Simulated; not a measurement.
Gas-phase electronic energies from the program, PBE0-D4/def2-TZVP geometries. CCSD(T)/CBS adds triple-zeta CCSD(T) − MP2 to the extrapolated MP2 energy (def2 sets, frozen cores). This one scheme is used for every species. Functionals use def2-TZVPP. HSE06 is defined as in plane-wave codes. Each species was taken in one conformer, which may not be the lowest.

Consider the cleavage of the Si–Si bond: `CO[SiH]([SiH3])Cl` + HCl → `CO[SiH](Cl)Cl` + SiH₄.

```json
{"level": "LDA (SPW92)", "ΔE (kJ/mol)": "-100.4"}
{"level": "revPBE-D4", "ΔE (kJ/mol)": "-99.6"}
{"level": "r2SCAN-D4", "ΔE (kJ/mol)": "-112.5"}
{"level": "r2SCANh-D4", "ΔE (kJ/mol)": "-113.2"}
{"level": "B2PLYP", "ΔE (kJ/mol)": "-116.0"}
{"level": "HSE06", "ΔE (kJ/mol)": "-104.6"}
{"level": "HF/def2-QZVPP", "ΔE (kJ/mol)": "-127.5"}
{"level": "MP2/def2-QZVPP", "ΔE (kJ/mol)": "-121.9"}
```

Question: What does CCSD(T)/CBS give? (An estimate is asked.)

Answer: The calculation gave: -112.3 kJ/mol. The listed levels differ from it by 11.9, 12.7, -0.2, -0.9, -3.7, 7.7, -15.2, -9.6 kJ/mol.

Largest T1 diagnostic among the species: 0.012.

Leaving LDA and LC-ωPBE aside and taking each functional with its dispersion term where it has one, the values, not all of them listed here, spread over 20.4 kJ/mol, from ωB97M-V to PBE-D4. From PBE to PBE0 (25 % exact exchange), in def2-TZVPP and without D4, ΔE moves by −5.3 kJ/mol. In def2-TZVPP, CCSD(T) changes the Hartree–Fock value by +16.4 kJ/mol (the triples alone add +1.1 kJ/mol) and MP2 changes it by +6.3 kJ/mol.

CCSD(T)/CBS has its own doubt, a few kJ/mol and more with outer-core shells, so smaller differences from it don't rank the levels.

Wall-clock times of runs on species here (2 to 12 atoms): revPBE-D4/def2-TZVPP single point (4 runs), 0.2 to 2.4 s each; r2SCANh-D4/def2-TZVPP single point (4 runs), 0.6 to 6.5 s each; wB97M-V/def2-TZVPP single point (4 runs), 0.8 to 14 s each; PBE0-D4/def2-TZVP vibrational analysis (4 runs), 1.5 s to 3.2 min each. They ran on 2 to 4 threads of Arm Neoverse V1 or Arm Neoverse V2 (where recorded). Some hosts were shared with other jobs. The program was a development build.
